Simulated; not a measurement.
Results of a calculation; reference values are marked as such.
All-electron atom: Ca2+ in [Ar].

Level of theory: Dirac Kohn-Sham, BLYP, spin-unpolarised, spherical densities, point nucleus; speed of light set to 274.072 atomic units (2 times the physical value, a model run) (a radial shooting solver on a logarithmic mesh with Libxc functionals).

Energy parts (hartree):
part                       energy
total                  -677.65891
kinetic                 678.51539
electron-nucleus      -1595.51797
Hartree                 275.10679
exchange-correlation    -35.76312

Orbitals (lengths in bohr, moments of r in powers of bohr; <r^-3> diverges for s and p1/2; r(max) is where P^2 peaks):
[
 {"orbital": "1s1/2", "occ.": "2", "eigenvalue (hartree)": "-145.1772", "<r^-3>": "-", "<r^2>": "0.008014", "<r^4>": "0.0001649", "r(max)": "0.05067", "small-component weight": "1.27e-03"},
 {"orbital": "2s1/2", "occ.": "2", "eigenvalue (hartree)": "-15.69029", "<r^-3>": "-", "<r^2>": "0.1589", "<r^4>": "0.04476", "r(max)": "0.3016", "small-component weight": "2.13e-04"},
 {"orbital": "2p1/2", "occ.": "2", "eigenvalue (hartree)": "-12.88870", "<r^-3>": "-", "<r^2>": "0.1331", "<r^4>": "0.03692", "r(max)": "0.2467", "small-component weight": "2.08e-04"},
 {"orbital": "2p3/2", "occ.": "4", "eigenvalue (hartree)": "-12.85505", "<r^-3>": "183.7", "<r^2>": "0.1336", "<r^4>": "0.03717", "r(max)": "0.2472", "small-component weight": "2.07e-04"},
 {"orbital": "3s1/2", "occ.": "2", "eigenvalue (hartree)": "-2.26652", "<r^-3>": "-", "<r^2>": "1.542", "<r^4>": "3.860", "r(max)": "0.9952", "small-component weight": "4.17e-05"},
 {"orbital": "3p1/2", "occ.": "2", "eigenvalue (hartree)": "-1.57913", "<r^-3>": "-", "<r^2>": "1.866", "<r^4>": "6.084", "r(max)": "1.043", "small-component weight": "3.50e-05"},
 {"orbital": "3p3/2", "occ.": "4", "eigenvalue (hartree)": "-1.57555", "<r^-3>": "19.66", "<r^2>": "1.872", "<r^4>": "6.120", "r(max)": "1.045", "small-component weight": "3.49e-05"}
]

The highest occupied level is 3p3/2 at -42.873 eV. The density falls to 0.001 e/bohr^3 at r = 3.00 bohr.

The run behind this took 0.07 s (wall time) on one thread (processor not recorded).
